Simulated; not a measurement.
Values are calculated unless marked as measured or tabulated.
Question: These are the eigenvalues of the occupied orbitals of an atom or ion with whole-number occupations (Ry). Level of theory: Dirac Kohn-Sham, PBE, spin-unpolarised, spherical densities, point nucleus (a radial shooting solver on a logarithmic mesh with Libxc functionals).

| orbital | eigenvalue |
|---|---|
| 1s1/2 | -12199.43 |
| 2s1/2 | -2416.387 |
| 2p1/2 | -2337.422 |
| 2p3/2 | -1749.691 |
| 3s1/2 | -638.6274 |
| 3p1/2 | -603.3710 |
| 3p3/2 | -462.9963 |
| 3d3/2 | -411.6841 |
| 3d5/2 | -386.2009 |
| 4s1/2 | -178.2938 |
| 4p1/2 | -161.9057 |
| 4p3/2 | -122.8153 |
| 4d3/2 | -98.29054 |
| 4d5/2 | -91.65631 |
| 4f5/2 | -59.36895 |
| 4f7/2 | -57.46543 |
| 5s1/2 | -45.48478 |
| 5p1/2 | -38.52730 |
| 5p3/2 | -27.87563 |
| 5d3/2 | -18.02893 |
| 5d5/2 | -16.48798 |
| 6s1/2 | -9.63586 |
| 6p1/2 | -7.38955 |
| 6p3/2 | -5.48815 |
| 5f5/2 | -5.28501 |
| 5f7/2 | -5.01167 |
| 6d3/2 | -3.03868 |
| 6d5/2 | -2.88265 |

Which element is it, and in what charge state? The configuration may be excited. Open shells, if any, are shared by 2j + 1.

Answer: Z = 106, seaborgium, charge +4: Sg4+ in [Rn] 5f14 6d2. The list shows which subshells hold electrons but not how many an open one holds; the 1s level, -6099.7 hartree, gives Z - s = 110.5 by -(Z - s)^2/2, which with screening and relativity narrows Z to a few neighbours, and the depths of the outer levels then fix element, charge and occupations together.

Cost: the calculation behind this took 0.26 s (wall time) on one thread (processor not recorded).
